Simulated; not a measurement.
A set of 12 reactions (redistribution), with CCSD(T)/CBS values in kJ/mol:

```
                                                                                                   reaction     ΔE
                                    `[SiH3][O][Cd][Cl]` + `[Br][SnH3]` → `[SiH3][O][Cd][Br]` + `[Cl][SnH3]`   -9.6
                                                    `C=C(C)[TeH]` + `F[SiH2]P` → `P[TeH]` + `C=C(C)[SiH2]F`  -44.1
                    `C[SiH2][NH][AlH2]` + `[CH3][AlH][O][SiH3]` → `C[SiH2]O[SiH3]` + `[CH3][AlH][NH][AlH2]`   11.5
                  `N[SiH2][SiH2]CO` + `[CH3][Al]([CH3])[Cl]` → `N[SiH2][SiH2]Cl` + `[CH3][Al]([CH3])[CH2]O`   86.6
                                          `O[Si](O)(O)O` + `OC[BH][AlH2]` → `OC[Si](O)(O)O` + `O[BH][AlH2]`   -0.2
`C[N](C)[Hf]([F])([N](C)C)[N](C)C` + `FC1=N[SiH]1Cl` → `C[N](C)[Hf]([Cl])([N](C)C)[N](C)C` + `FC1=N[SiH]1F`  -46.0
                                                            `COB(Br)OC` + `[SiH]S` → `COB(S)Br` + `CO[SiH]`   50.2
                        `[NH2][Al]([OH])[F]` + `B[SiH2]C[SiH3]` → `[NH2][Al]([OH])[CH2][SiH3]` + `B[SiH2]F`   44.1
                                    `N[SiH2][SiH2]CO` + `N[SiH](Cl)Cl` → `N[SiH2][SiH](N)Cl` + `OC[SiH2]Cl`   -4.0
                   `C[SiH2][NH][AlH2]` + `F[SiH](F)C#C[SiH3]` → `C[SiH]([SiH3])[NH][AlH2]` + `C#C[SiH](F)F`   38.5
                                         `CCOB(Cl)Cl` + `C=[CH][InH][Cl]` → `C=CB(Cl)Cl` + `CC[O][InH][Cl]`   67.2
                                               `CO[Si](N)(F)[SiH3]` + `CBCC` → `CO[SiH](N)[SiH3]` + `CBCCF`  237.8
```

Gas-phase electronic energies from the program, PBE0-D4/def2-TZVP geometries. CCSD(T)/CBS adds triple-zeta CCSD(T) − MP2 to the extrapolated MP2 energy (def2 sets, frozen cores). This one scheme is used for every species. Functionals use def2-TZVPP. B3LYP here is the variant with VWN-RPA as its local correlation; programs differ in this. def2 core potentials past Kr. For Br, Cd, Hf, In, Sn, Te outer-core shells are correlated without core-valence functions, which leaves a few kJ/mol of doubt a bond. Scalar relativity is left out up to krypton. One conformer a species, not always the lowest.

(1) Give the mean, mean absolute and largest difference (level minus CCSD(T)/CBS, kJ/mol) for: PBE-D4, r2SCAN-D4, PBE0-D4, B3LYP-D4, ωB97X-V, ωB97M-V, B2PLYP, PBE, HF/def2-TZVPP, SCS-MP2/def2-TZVPP, MP2/def2-QZVPP, SCS-MP2/def2-QZVPP, MP2/CBS(def2), CCSD/CBS(def2). (Estimate.)

The largest T1 diagnostic in the set is 0.016, for `[SiH]S` (customary mark 0.02).

CCSD(T)/CBS is a level of theory with its own doubt, and the functionals carry their triple-zeta basis error, so these figures describe this set and don't rank the functionals.

Answers

(1) The program gave:
```csv
level,mean,mean absolute,largest
PBE-D4,-2.5,6.1,-17.9
r2SCAN-D4,0.4,2.5,7.3
PBE0-D4,-1.0,4.1,-11.5
B3LYP-D4,-1.6,3.1,7.7
ωB97X-V,-1.4,3.4,-10.9
ωB97M-V,-0.7,3.3,7.2
B2PLYP,0.1,2.4,6.2
PBE,-1.7,6.1,19.4
HF/def2-TZVPP,1.7,7.5,-17.6
SCS-MP2/def2-TZVPP,0.7,2.4,10.6
MP2/def2-QZVPP,1.2,2.7,7.9
SCS-MP2/def2-QZVPP,0.7,2.0,10.6
MP2/CBS(def2),1.0,2.5,8.8
CCSD/CBS(def2),0.6,1.2,3.5
```

Wall times of runs on species here (4 to 29 atoms): PBE-D4/def2-TZVPP single point (46 runs), 0.7 to 13 s each on 2 to 11 threads, plus one NVIDIA H100 GPU for 6 of the runs; B3LYP-D4/def2-TZVPP single point (46 runs), 0.9 to 35 s each on 2 to 11 threads, plus one NVIDIA H100 GPU for 6 of the runs; wB97X-V/def2-TZVPP single point (46 runs), 1.9 to 55 s each on 2 to 11 threads, plus one NVIDIA H100 GPU for 6 of the runs; MP2/def2-QZVPP single point (42 runs), 3.4 to 66 s each on 2 to 11 threads, plus one NVIDIA H100 GPU for 7 of the runs; PBE0-D4/def2-TZVP relaxation (46 runs), 5.5 s to 1.7 min each on 2 to 11 threads, plus one NVIDIA H100 GPU for 7 of the runs; PBE0-D4/def2-TZVP vibrational analysis (32 runs), 15 s to 6.1 min each on 2 to 4 threads, plus one NVIDIA H100 GPU for one of the runs. They ran on various AMD EPYC, Arm Neoverse and Intel Xeon processors (where recorded). Some hosts and some GPUs were shared, and the program was a development build.
